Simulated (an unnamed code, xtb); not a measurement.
One start, two levels: Ga(CH3)3, start shape: T-shaped.

```xyz
13

Ga     0.0355    -0.4945     0.4539
C      0.6263     0.7579     1.7722
H      0.7930     0.2403     2.7169
H      1.5566     1.2209     1.4431
H     -0.1333     1.5275     1.9092
C     -0.5553    -1.7469    -0.8643
H     -0.7220    -1.2295    -1.8090
H      0.2043    -2.5166    -1.0013
H     -1.4856    -2.2100    -0.5352
C     -0.0654     0.9120    -0.8371
H      0.2329     1.8527    -0.3743
H      0.6016     0.6899    -1.6700
H     -1.0883     0.9965    -1.2039
```
Charge 0, spin multiplicity 1.

With GFN2-xTB (xtb) the first stationary point (minimum) lies 46.2 kcal/mol below the start; the intended bonds are there, in a shape that is trigonal planar; point group C3h.

Task: What does PBE-D3(BJ)/def2-TZVP, restricted in the unnamed code give from the same start?

Result: The same connectivity: the first stationary point (very flat minimum (lowest mode 17 cm⁻¹; its symmetry is not resolved)) lies 40.3 kcal/mol below the start; the intended bonds are there, in a shape that is trigonal planar; point group C3h.
Distances (Å): Ga1–C2 1.989, Ga1–C6 1.989, Ga1–C10 1.989, C2–H3 1.098, C2–H4 1.101, C2–H5 1.101, C6–H7 1.098, C6–H8 1.101, C6–H9 1.101, C10–H11 1.098, C10–H12 1.101, C10–H13 1.101; angles (°): C2–Ga1–C6 120.0, C2–Ga1–C10 120.0, C6–Ga1–C10 120.0, Ga1–C2–H3 112.8, Ga1–C2–H4 110.0, Ga1–C2–H5 110.0, H3–C2–H4 108.5, H3–C2–H5 108.5, H4–C2–H5 106.6, Ga1–C6–H7 112.9, Ga1–C6–H8 110.0, Ga1–C6–H9 110.0, H7–C6–H8 108.5, H7–C6–H9 108.5 (the first ones only).  Bonds are judged by distance (1.2 times the sum of covalent radii, 1.32 for bridging hydrogen, 1.5 where pieces are held stiffly; atoms across a flat four-ring of two O, N, S or halogen bridges, and doubly bridged s-block atoms, are not joined).
